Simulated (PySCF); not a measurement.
# Telling isomers of C6H6Cl2Si apart by NMR

PySCF calculation with GIAO PBE0/pcSseg-1 shieldings and geometry: GFN2-xTB; no relativistic terms, one conformer, averaged over atoms made equivalent by symmetry, fast rotation or ring inversion, no solvent.

Scale: ¹H (σref 31.72), ¹³C (σref 186.93) vs TMS (reference shieldings calculated alike). Where no couplings were computed, multiplicities follow the n + 1 count of equivalent neighbours, and m marks all less simple cases (inequivalent or close neighbours, rings, F or P nearby). Shifts are as computed. Against solution values, carbons near 30 ppm lie about +3 ppm off and those near 130 ppm about +5 ppm; carbons on Cl a further +6 ppm. Of 1309 compounds with measured shifts, 239 miss one by over three times the rms of a fit or turn the order of signals round; such compounds aren't used in these exercises. Carbons bonded to Cl come out too deshielded.

(1) Tabulate the signals of `ClC(Cl)C#CC1=CC[SiH2]1`, `C=C1C=C([SiH](Cl)Cl)C1=C` and their relative energies.

(2) What is the quickest way to tell ClC(Cl)C#CC1=CC[SiH2]1 from C=C1C=C([SiH](Cl)Cl)C1=C?

## Answers

(1) 
| SMILES | carbon types | δC | δH | E rel. (kcal/mol) |
| --- | --- | --- | --- | --- |
| ClC(Cl)C#CC1=CC[SiH2]1 | 3×C 2×CH 1×CH2 | 169.8, 133.0, 99.5, 94.4, 73.0, 20.1 | 7.37 (t, 1H), 6.49 (s, 1H), 5.14 (m, 2H), 2.03 (m, 2H) | 78.9 |
| C=C1C=C([SiH](Cl)Cl)C1=C | 3×C 1×CH 2×CH2 | 167.8, 162.9, 155.3, 154.8, 105.7, 102.8 | 7.78 (s, 1H), 6.04 (s, 1H), 5.23 (m, 1H), 5.22 (m, 1H), 5.20 (m, 1H), 5.09 (m, 1H) | 0.0 |

Energies are electronic energies at PBE0/pcSseg-1 on these geometries, without zero-point or thermal terms, each for the one conformer computed, which needn't be the lowest.

(2) Both give the same number of carbon signals, but DEPT or the intensities differ. The first has a propargylic sp3 CH bonded to 2 Cl at 73.0 ppm, the second a terminal =CH2 carbon at 105.7 ppm. Their most deshielded carbons lie at 169.8 and 167.8 ppm. In the proton spectra the most deshielded non-exchanging signals are 7.37 (t, 1H) and 7.78 (s, 1H).

Of two timed runs behind this (PBE0/pcSseg-1 NMR shielding; inputs of 15 atoms), the shorter took 33 s of wall time and the longer 35 s, on one thread of Arm Neoverse V2 or Intel Xeon 6975P-C. The hosts were shared, so the times are rough.
